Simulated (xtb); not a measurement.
xtb input (GFN2-xTB):

```bash
xtb mol.xyz --gfn 2 --sp --chrg -1 --uhf 1
```
mol.xyz:
```
3

Ta     0.08181399    -0.11521912     0.10963422
O      1.06644190     0.21311962    -1.26050969
F     -1.61155074     0.74511541     0.23119774
```

Output:

```
           -------------------------------------------------
          |                Calculation Setup                |
           -------------------------------------------------

           -------------------------------------------------
          |                 G F N 2 - x T B                 |
           -------------------------------------------------

        Reference                      10.1021/acs.jctc.8b01176
      * Hamiltonian:
        H0-scaling (s, p, d)           1.850000    2.230000    2.230000
        zeta-weighting                 0.500000
      * Dispersion:
        s8                             2.700000
        a1                             0.520000
        a2                             5.000000
        s9                             5.000000
      * Repulsion:
        kExp                           1.500000    1.000000
        rExp                           1.000000
      * Coulomb:
        alpha                          2.000000
        third order                    shell-resolved
        anisotropic                    true
        a3                             3.000000
        a5                             4.000000
        cn-shift                       1.200000
        cn-exp                         4.000000
        max-rad                        5.000000

          ...................................................
          :                      SETUP                      :
          :.................................................:
          :  # basis functions                  18          :
          :  # atomic orbitals                  17          :
          :  # shells                            7          :
          :  # electrons                        19          :
          :  max. iterations                   250          :
          :  Hamiltonian                  GFN2-xTB          :
          :  restarted?                      false          :
          :  GBSA solvation                  false          :
          :  PC potential                    false          :
          :  electronic temp.          300.0000000     K    :
          :  accuracy                    1.0000000          :
          :  -> integral cutoff          0.2500000E+02      :
          :  -> integral neglect         0.1000000E-07      :
          :  -> SCF convergence          0.1000000E-05 Eh   :
          :  -> wf. convergence          0.1000000E-03 e    :
          :  Broyden damping             0.4000000          :
          :  net charge                         -1          :
          :  unpaired electrons                  1          :
          ...................................................

 iter      E             dE          RMSdq      gap      omega  full diag
   1    -10.6547832 -0.106548E+02  0.189E+01    0.39       0.0  T
   2    -10.8852664 -0.230483E+00  0.291E+01    0.21       1.0  T
   3    -10.9362466 -0.509802E-01  0.229E+01    0.20       1.0  T
   4    -11.0138085 -0.775619E-01  0.456E+00    0.20       1.0  T
   5    -11.0138711 -0.626487E-04  0.454E+00    0.17       1.0  T
   6    -11.0145381 -0.666969E-03  0.355E+00    0.18       1.0  T
   7    -11.0183035 -0.376539E-02  0.142E+00    0.19       1.0  T
   8    -11.0190580 -0.754471E-03  0.817E-02    0.18       1.0  T
   9    -11.0190582 -0.243658E-06  0.580E-02    0.18       1.0  T
  10    -11.0190600 -0.180399E-05  0.142E-02    0.18       4.1  T
  11    -11.0190601 -0.638132E-07  0.874E-03    0.18       6.6  T
  12    -11.0190601 -0.456167E-07  0.742E-04    0.18      77.8  T
  13    -11.0190601 -0.260476E-09  0.554E-04    0.18     104.2  T

   *** convergence criteria satisfied after 13 iterations ***

         #    Occupation            Energy/Eh            Energy/eV
      -------------------------------------------------------------
         1        2.0000           -0.5437558             -14.7963
       ...           ...                  ...                  ...
         4        2.0000           -0.2333403              -6.3495
         5        2.0000           -0.2324518              -6.3253
         6        2.0000           -0.1892121              -5.1487
         7        2.0000           -0.1770515              -4.8178
         8        2.0000           -0.1755934              -4.7781
         9        2.0000           -0.1208832              -3.2894
        10        0.9716           -0.0553695              -1.5067 (HOMO)
        11        0.0284           -0.0486584              -1.3241 (LUMO)
        12                         -0.0045799              -0.1246
        13                          0.0373032               1.0151
        14                          0.1380120               3.7555
        15                          0.3372735               9.1777
       ...                                ...                  ...
        17                          0.8568363              23.3157
      -------------------------------------------------------------
                  HL-Gap            0.0067110 Eh            0.1826 eV
             Fermi-level           -0.0700701 Eh           -1.9067 eV

 SCC (total)                   0 d,  0 h,  0 min,  0.002 sec
 SCC setup                      ...        0 min,  0.000 sec (  3.221%)
 Dispersion                     ...        0 min,  0.000 sec (  1.273%)
 classical contributions        ...        0 min,  0.000 sec (  0.675%)
 integral evaluation            ...        0 min,  0.000 sec ( 14.888%)
 iterations                     ...        0 min,  0.001 sec ( 59.723%)
 molecular gradient             ...        0 min,  0.000 sec ( 17.348%)
 printout                       ...        0 min,  0.000 sec (  2.452%)

         :::::::::::::::::::::::::::::::::::::::::::::::::::::
         ::                     SUMMARY                     ::
         :::::::::::::::::::::::::::::::::::::::::::::::::::::
         :: total energy             -10.997888309327 Eh    ::
         :: gradient norm              0.059716168756 Eh/a0 ::
         :: HOMO-LUMO gap              0.182616680705 eV    ::
         ::.................................................::
         :: SCC energy               -11.019060118132 Eh    ::
         :: -> isotropic ES            0.212702972835 Eh    ::
         :: -> anisotropic ES         -0.002564160408 Eh    ::
         :: -> anisotropic XC          0.001275224001 Eh    ::
         :: -> dispersion             -0.001368301426 Eh    ::
         :: repulsion energy           0.021171808805 Eh    ::
         :: add. restraining           0.000000000000 Eh    ::
         :: total charge              -1.000000000000 e     ::
         :::::::::::::::::::::::::::::::::::::::::::::::::::::

           -------------------------------------------------
          |                Property Printout                |
           -------------------------------------------------

    * Orbital Energies and Occupations

         #    Occupation            Energy/Eh            Energy/eV
      -------------------------------------------------------------
         1        2.0000           -0.5437558             -14.7963
         2        2.0000           -0.4039796             -10.9928
         3        2.0000           -0.2520975              -6.8599
         4        2.0000           -0.2333403              -6.3495
         5        2.0000           -0.2324518              -6.3253
         6        2.0000           -0.1892121              -5.1487
         7        2.0000           -0.1770515              -4.8178
         8        2.0000           -0.1755934              -4.7781
         9        2.0000           -0.1208832              -3.2894
        10        0.9716           -0.0553695              -1.5067 (HOMO)
        11        0.0284           -0.0486584              -1.3241 (LUMO)
Note: The following floating-point exceptions are signalling: IEEE_DENORMAL
normal termination of xtb
        12                         -0.0045799              -0.1246
        13                          0.0373032               1.0151
        14                          0.1380120               3.7555
        15                          0.3372735               9.1777
        16                          0.5727155              15.5844
        17                          0.8568363              23.3157
      -------------------------------------------------------------
                  HL-Gap            0.0067110 Eh            0.1826 eV
             Fermi-level           -0.0700701 Eh           -1.9067 eV

     #   Z          covCN         q      C6AA      α(0)
     1  73 Ta       1.381     0.177   623.848    62.297
     2   8 O        0.722    -0.649    27.436     7.019
     3   9 F        0.659    -0.528    15.272     4.613

 Mol. C6AA /au·bohr⁶  :       1108.861101
 Mol. C8AA /au·bohr⁸  :     135982.408502
 Mol. α(0) /au        :         73.929000

Wiberg/Mayer (AO) data.
largest (>0.10) Wiberg bond orders for each atom

 ---------------------------------------------------------------------------
     #   Z sym  total        # sym  WBO       # sym  WBO       # sym  WBO
 ---------------------------------------------------------------------------
     1  73 Ta   2.996 --     2 O    2.165     3 F    0.830
     2   8 O    2.201 --     1 Ta   2.165
     3   9 F    0.866 --     1 Ta   0.830
 ---------------------------------------------------------------------------

Topologies differ in total number of bonds
Writing topology from bond orders to xtbtopo.mol

molecular dipole:
                 x           y           z       tot (Debye)
 q only:        0.327      -1.043       1.352
   full:       -0.539      -1.013       2.056       5.985
molecular quadrupole (traceless):
                xx          xy          yy          xz          yz          zz
 q only:       -5.069       2.597       4.509       5.736       0.435       0.560
  q+dip:       -5.635       3.031       4.438       5.526       0.129       1.196
   full:       -4.504       2.116       3.079       3.934      -0.635       1.425

           -------------------------------------------------
          | TOTAL ENERGY              -10.997888309327 Eh   |
          | GRADIENT NORM               0.059716168756 Eh/α |
          | HOMO-LUMO GAP               0.182616680705 eV   |
           -------------------------------------------------

------------------------------------------------------------------------
------------------------------------------------------------------------
 total:
 SCF:
```
